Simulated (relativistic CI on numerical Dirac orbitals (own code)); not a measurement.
Computed by Dirac-Coulomb-Breit CI, KLI orbitals optimised for each configuration, model QED (radiative potential, 1s self-energy scaled to tabulated hydrogen-like ionisation energies), unscaled Slater integrals (own radial code, finite nucleus).

The strongest absorption lines from the ground level of an ion, among the configurations computed and to levels below about 34400 eV (vacuum wavelength in nm, gf): 0.03624 (0.21), 0.04394 (0.11), 0.04489 (0.82), 0.04715 (0.42), 0.04786 (0.27), 0.06202 (2.2), 0.06364 (0.17), 0.07437 (0.26).

Q: Which ion is it?
A. Fl¹⁰⁴⁺
B. Cf⁸⁸⁺
C. Sg⁹⁸⁺
D. Sg⁹⁶⁺

A: D. Sg⁹⁶⁺ has 10 electrons and the ground level 2s2.2p6 1S_0; the strongest line goes to 2s2.2p5.3d 1P°_1. The pattern of lines fixes the number of electrons, and along that sequence the line energies rise steadily with the charge (about as its square where n changes within one kind of shell, about linearly where n is kept but much faster in heavy ions where fine structure, which grows about as Z⁴, sets the gap, and irregularly where shells cross), which fixes Z. Configurations outside the model, such as inner-shell arrays, can give stronger lines. At this charge energies of transitions that change n are usually good to better than 1 %, and those within a shell (Δn = 0) to a few per cent.

LS names give the leading component of a level, which can be under half, so a name can repeat, a term be missing and a line seem to break the LS rules.

The calculation behind this took 2 s of wall time on one thread (processor not recorded).
